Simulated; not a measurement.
Question: Name a neutral molecule of C, N, S, Si and H with LUMO energy (PBE0/def2-TZVPP) between 0.35 and 0.65 eV and LUMO energy (ωB97M-V/def2-TZVPP) between 1.95 and 2.25 eV (PBE0-D4/def2-TZVP geometry).

Answer: `NC[SiH2]S` (0.40 eV, 2.02 eV); `N[SiH]1CS1` (0.45 eV, 2.04 eV); `C[SiH](N)S` (0.57 eV, 2.18 eV); `C=CN[SiH2]S` (0.36 eV, 2.06 eV); `CN(C)[SiH2]S` (0.39 eV, 2.02 eV); `C[SiH](N)CS` (0.57 eV, 2.03 eV). Other molecules can fit too; these were computed, each in one conformer that needn't be the lowest.

Wall times of runs on species here: PBE0-D4/def2-TZVP vibrational analysis (2 runs), 2.7 to 3.3 min each. They ran on 2 to 4 threads of Arm Neoverse V1 (where recorded). Some shared hosts; development build.
